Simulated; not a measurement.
Tb3+, 62 electrons, occupied as [Kr] 4d10 4f8 5p6 6p2 (not the ground configuration). All-electron calculation, scalar-relativistic Kohn-Sham, MS2 meta-GGA, spin-polarised, spherical densities, finite nucleus; open shells are filled with parallel spins first (spin-orbit coupling, left out, can overturn this in heavy ions); meta-GGA in the generalised Kohn-Sham scheme; Fermi nuclear charge, rms radius 5.06 fm. Program: a radial shooting solver on a logarithmic mesh with Libxc functionals.

Unscreened Slater integrals over Kohn-Sham orbitals (cm^-1). They are taken over the spin-up orbitals. Empty in this configuration: 5s.

F0(6p,6p): 60122
F2(6p,6p): 33516
F0(6p,4f): 78531
F2(6p,4f): 12349
G2(6p,4f): 3277.8
G4(6p,4f): 3034.3
F0(6p,5p): 74167
F2(6p,5p): 21412
G0(6p,5p): 4136.4
G2(6p,5p): 5775.8
F0(6p,4d): 79650
F2(6p,4d): 9857.8
G1(6p,4d): 2226.9
G3(6p,4d): 2298.7
F0(6p,5s): 75337
G1(6p,5s): 6728.5
F0(4f,4f): 257590
F2(4f,4f): 123000
F4(4f,4f): 77262
F6(4f,4f): 55605
F0(4f,5p): 165160
F2(4f,5p): 58075
G2(4f,5p): 29023
G4(4f,5p): 22910
F0(4f,4d): 283560
F2(4f,4d): 136590
F4(4f,4d): 87304
G1(4f,4d): 160620
G3(4f,4d): 101080
G5(4f,4d): 71529
F0(4f,5s): 182130
G3(4f,5s): 33717
F0(5p,5p): 138140
F2(5p,5p): 75191
F0(5p,4d): 171650
F2(5p,4d): 49833
G1(5p,4d): 13966
G3(5p,4d): 13719
F0(5p,5s): 146270
G1(5p,5s): 98950
F0(4d,4d): 318460
F2(4d,4d): 162140
F4(4d,4d): 108560
F0(4d,5s): 190800
G2(4d,5s): 20537
F0(5s,5s): 156560

Derived for the open shells (J is the average intra-shell exchange parameter used in DFT+U). 4f: F4/F2 = 0.628, F6/F2 = 0.452, J = (286 F2 + 195 F4 + 250 F6)/6435 = 9968 cm^-1. 6p: J = F2/5 = 6703 cm^-1.

The calculation behind this needed 0.27 s on one thread (processor not recorded).
